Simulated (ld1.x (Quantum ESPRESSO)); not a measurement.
## Pseudopotential generation for Cu: TM, BP86, scalar-relativistic.

```
Element                 : Cu (Z = 29)
Generator               : ld1.x (Quantum ESPRESSO) 7.5
Type                    : norm-conserving Troullier–Martins (Kleinman–Bylander form)
Functional              : BP86
Relativity              : scalar-relativistic
Frozen core             : [Ne]
Valence charge          : 19
Reference configuration : 3s2 3p6 3d10 4s0.5 4p0 (charge +0.5)
Partial waves           : 3p (bound): rc 0.75 bohr; 3d (bound): rc 0.90 bohr; 3s (bound): rc 0.65 bohr
Local potential         : the s channel
Core correction         : none
```

Occupied shells without a wave of their own: 4s. They enter only through the test configuration that unscreens the potential.

All-electron outer shells of the reference configuration (BP86, scalar-relativistic, ld1.x):

```json
{"shell": "2p", "level (eV)": "-921.40", "outermost node (bohr)": "–", "outermost maximum (bohr)": "0.16"}
{"shell": "3s", "level (eV)": "-118.91", "outermost node (bohr)": "0.29", "outermost maximum (bohr)": "0.61"}
{"shell": "3p", "level (eV)": "-76.37", "outermost node (bohr)": "0.26", "outermost maximum (bohr)": "0.62"}
{"shell": "3d", "level (eV)": "-9.30", "outermost node (bohr)": "–", "outermost maximum (bohr)": "0.60"}
{"shell": "4s", "level (eV)": "-8.27", "outermost node (bohr)": "0.89", "outermost maximum (bohr)": "2.19"}
{"shell": "4p", "level (eV)": "-3.46", "outermost node (bohr)": "0.97", "outermost maximum (bohr)": "3.03"}
```

(1) Estimate the cutoffs (Ry, on a coarse ladder) from which the occupation-weighted sum of valence levels, in a spherical-Bessel basis at the reference potential, stays within 10 and 1 mRy of its value at 400 Ry.

(2) Does the potential have ghost states?

(3) Tests: 3s2 3p6 3d10 4s1 4p0; 3s2 3p6 3d10 4s0 4p0; 3s2 3p6 3d9 4s0 4p0; 3s2 3p6 3d9 4s2 4p0; 3s2 3p6 3d9 4s1 4p1; 3s1 3p6 3d10 4s1 4p0; 3s2 3p6 3d8 4s0 4p0. Which has the largest error in its energy relative to the reference configuration, and how large is it?

Answers

(1) 300 Ry and over 300 Ry.

(2) No extra level below or beside the all-electron valence levels (p, d, s, f tested).

(3) 3s2 3p6 3d9 4s2 4p0, with +72 meV (all-electron minus pseudo) on -1.31 eV.

The calculation behind this took 5.3 s of wall time on one thread (processor not recorded).
